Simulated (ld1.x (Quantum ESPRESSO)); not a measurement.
**Cutoff test, Te (Z = 52), ultrasoft**

- Element: Te (Z = 52)
- Generator: ld1.x (Quantum ESPRESSO) 7.5
- Type: ultrasoft
- Functional: LDA (PZ)
- Relativity: scalar-relativistic
- Frozen core: [Kr]
- Valence charge: 16
- Reference configuration: 4d10 5s2 5p4
- Partial waves: 5s (bound): rcut 1.20, rcutus 1.70 bohr; 5s channel at 0.7 Ry: rcut 1.20, rcutus 1.70 bohr; 5p (bound): rcut 1.65, rcutus 2.25 bohr; 5p channel at 0.6 Ry: rcut 1.65, rcutus 2.25 bohr; 4d (bound): rcut 0.95, rcutus 1.25 bohr; 4d channel at -2.05 Ry: rcut 0.95, rcutus 1.25 bohr
- Local potential: all-electron potential smoothed inside 1.75 bohr (lloc = -1)
- Core correction: Bessel-smoothed model core, default radius (core density twice the valence density)
- Augmentation charge: PSQ, radius 1.05 bohr

The pseudo-atom Hamiltonian at the reference potential is diagonalised in spherical Bessel functions j_l(qr) that vanish at 20 bohr, with q² up to the cutoff. All-electron valence levels (Ry): 5s -1.1290, 5p -0.4496, 4d -3.0646.

Task: How do the lowest levels (Ry) of each channel move with the cutoff, and are there ghosts?

Result:

| cutoff (Ry) | s #1 | s #2 | p #1 | p #2 | d #1 | f #1 | Σ f·Δε (mRy) |
| --- | --- | --- | --- | --- | --- | --- | --- |
| 8 | -1.1163 | -0.0374 | -0.4487 | 0.0280 | -0.1315 | 0.1140 | 29360.4 |
| 12 | -1.1258 | -0.0377 | -0.4494 | 0.0280 | -0.4619 | 0.1140 | 26034.7 |
| 21 | -1.7817 | -1.1279 | -0.4496 | 0.0280 | -1.4588 | 0.1140 | 16060.7 |
| 30 | -2.2146 | -1.1288 | -0.4496 | 0.0280 | -2.2438 | 0.1140 | 8208.8 |
| 40 | -2.3099 | -1.1289 | -0.4496 | 0.0280 | -2.8369 | 0.1140 | 2278.0 |
| 50 | -2.3161 | -1.1290 | -0.4496 | 0.0280 | -3.0176 | 0.1140 | 470.9 |
| 70 | -2.3169 | -1.1290 | -0.4496 | 0.0280 | -3.0629 | 0.1140 | 18.1 |
| 90 | -2.3171 | -1.1290 | -0.4496 | 0.0280 | -3.0634 | 0.1140 | 12.5 |
| 110 | -2.3171 | -1.1290 | -0.4496 | 0.0280 | -3.0643 | 0.1140 | 3.5 |
| 160 | -2.3172 | -1.1290 | -0.4496 | 0.0280 | -3.0646 | 0.1140 | 0.9 |
| 200 | -2.3172 | -1.1290 | -0.4496 | 0.0280 | -3.0646 | 0.1140 | 0.3 |
| 400 | -2.3172 | -1.1290 | -0.4496 | 0.0280 | -3.0646 | 0.1140 | 0.0 |

Result: ghost state, extra bound levels that the all-electron valence spectrum of the same l lacks: s at -31.5 eV (a true bound ghost makes a file unfit for plane-wave use); 10 mRy is reached at 100 Ry and 1 mRy at 160 Ry.

Test run stopped at test 4 of 9 (negative rho).

The run behind this took 1.2 s of wall time on one thread (processor not recorded).
